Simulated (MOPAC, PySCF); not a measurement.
C8H6F2Si, SMILES `F[Si]1(C=Cc2c1cccc2)F`, neutral singlet in the gas phase. 

Cartesian coordinates (Å):
SMILES: F[Si]1(F)C=Cc2ccccc21
```xyz
17

F     -2.2376    -1.7545     1.8153
Si    -1.8542    -1.1809     0.3537
F     -2.3368    -2.3411    -0.6629
C     -2.5204     0.5036    -0.0184
C     -1.4527     1.2954    -0.2486
C     -0.1006     0.6933    -0.1601
C      1.0885     1.3860    -0.3716
C      2.3071     0.7092    -0.2602
C      2.3373    -0.6456     0.0592
C      1.1423    -1.3448     0.2726
C     -0.0739    -0.6832     0.1646
H     -3.5446     0.8769    -0.0658
H     -1.5364     2.3597    -0.4969
H      1.0683     2.4499    -0.6229
H      3.2427     1.2489    -0.4254
H      3.2949    -1.1645     0.1440
H      1.1760    -2.4082     0.5235
```
Charge 0, multiplicity 1.

All levels are single points at this geometry (PBE0-D3(BJ)/def2-SVP); Pople sets use spherical d functions. Orbital energies aren't observables, and empty levels follow the basis.

B3LYP/3-21G in PySCF gives dipole (D) = 3.24.

### Question
Estimate the dipole (D) from each of these levels: PBE0-D3(BJ)/def2-TZVP in PySCF; B3LYP/6-311+G** in PySCF; BP86/6-31G* in PySCF; SVWN5/6-31G* in PySCF; HF/3-21G in PySCF; HF/6-31G* in PySCF; AM1 in MOPAC; PM3 in MOPAC.

### Answer

```json
[
 {"level": "PBE0-D3(BJ)/def2-TZVP in PySCF", "dipole (D)": "3.15"},
 {"level": "B3LYP/6-311+G** in PySCF", "dipole (D)": "3.40"},
 {"level": "BP86/6-31G* in PySCF", "dipole (D)": "2.83"},
 {"level": "SVWN5/6-31G* in PySCF", "dipole (D)": "2.95"},
 {"level": "HF/3-21G in PySCF", "dipole (D)": "3.85"},
 {"level": "HF/6-31G* in PySCF", "dipole (D)": "3.36"},
 {"level": "AM1 in MOPAC", "dipole (D)": "2.21"},
 {"level": "PM3 in MOPAC", "dipole (D)": "1.79"}
]
```
